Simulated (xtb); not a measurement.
The xtb input:
```
$ xtb mol.xyz --gfn 2 --chrg 1 --opt vtight --json

# file mol.xyz
5

Si     1.42531082    -0.89057384     0.29507145
Si    -0.62561464     0.15447864     0.02230337
H      2.35349457     0.20871598    -0.18979753
H     -1.47765725     1.42252842    -0.02509169
H     -1.69215121    -0.86627152    -0.13438625
```

### Question
What HOMO-LUMO gap does GFN2-xTB run with xtb give?

### Answer
1.63 eV

### Question
Predict the total energy at the end of the optimisation from GFN2-xTB.

### Answer
-4.5088 Eh
